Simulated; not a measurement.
The numbers below are computed, except where a source is named.
Polarisability of the berkelium ion Bk6+, [Rn] 5f5, at imaginary frequency. Code: a radial shooting solver on a logarithmic mesh with Libxc functionals. Model: scalar-relativistic Kohn-Sham, LDA (Slater exchange, VWN5 correlation), spin-polarised, spherical densities, finite nucleus; open shells are filled with parallel spins first (spin-orbit coupling, left out, can overturn this in heavy ions); Fermi nuclear charge, rms radius 5.82 fm (estimated from 0.836 A^(1/3) + 0.57 fm). Response by self-consistent Sternheimer equations with the Hartree and adiabatic LDA kernel, the relativistic mass of each level held fixed and spin-orbit coupling left out.

w (hartree)  alpha1(iw) (bohr^3)
0.00266                    4.202
0.0143                     4.201
0.0360                     4.200
0.0697                     4.194
0.118                      4.179
0.186                      4.147
0.280                      4.081
0.413                      3.951
0.605                      3.709
0.892                      3.290
1.35                       2.647
2.12                       1.835
3.59                       1.035
6.94                      0.4278
17.5                      0.1017

Static values: alpha1 = 4.202 bohr^3 (0.6226 angstrom^3; uncoupled 7.653). C6 = 25.02, triple-dipole C9 = 74.52 atomic units. One-pole (London) frequency 4 C6 / (3 alpha1^2) = 1.890 hartree, against 3.104 for minus the highest occupied eigenvalue.

Time and hardware: the calculation behind this needed 1.7 s (wall time) on one thread (processor not recorded).
